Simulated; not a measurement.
Two structures, one formula

Two relaxed structures of CH₅BOSi, closed shell (PBE0-D4/def2-TZVP; forces vanish, vibrations not checked).

A:

C1  (-2.054, 0.895, -0.274)
B2  (-0.876, 0.183, -0.429)
O3  (0.230, -0.493, -0.586)
Si4  (1.653, -0.693, 0.264)
H5  (-2.912, 0.476, 0.238)
H6  (-2.171, 1.898, -0.664)
H7  (1.599, 0.114, 1.505)
H8  (2.752, -0.245, -0.619)
H9  (1.777, -2.135, 0.566)
(Å)

B:

C1  (-2.203, 0.895, -0.111)
B2  (-0.824, 0.265, -0.053)
O3  (0.277, -0.230, 0.010)
Si4  (2.064, -0.850, 0.546)
H5  (-2.961, 0.128, -0.288)
H6  (-2.251, 1.625, -0.922)
H7  (-2.429, 1.401, 0.830)
H8  (2.608, -0.355, -0.789)
H9  (1.724, -2.229, -0.006)
(Å)

Basis: def2-TZVPP; cores frozen in the correlated methods. B3LYP uses VWN-RPA correlation.

Question: Which structure is lower at CCSD(T), and by how much? (To be estimated.)

Answer: Computed: A, by 69.8 kJ/mol (electronic energy, against the other). By their contacts, A is CH₅BOSi ([CH2][B][O][SiH3]) and B is CH₅BOSi ([CH3][B][O][SiH2]).

All methods give the same order:

| method | E(B) − E(A) (kJ/mol) |
| --- | --- |
| PBE-D4 | 53.0 |
| r2SCAN-D4 | 75.9 |
| PBE0-D4 | 66.4 |
| B3LYP-D4 | 68.2 |
| wB97M-V | 66.2 |
| HF | 93.7 |
| MP2 | 77.2 |
| CCSD | 72.9 |
| CCSD(T) | 69.8 |

The T1 diagnostic stays at or below 0.017.

Labels in which every atom is bracketed show which atoms are joined, not bond orders.

For scale, one of the runs: CCSD(T)/def2-TZVPP, 205 basis functions, launched by `dft run in.yaml --threads 2 --pin off --events-out ev --progress --plain --max-ram 4352MiB`. Hardware: 2 CPU threads of an Arm Neoverse V1, shared host. Wall time 81 s; peak host memory 2.6 GiB.
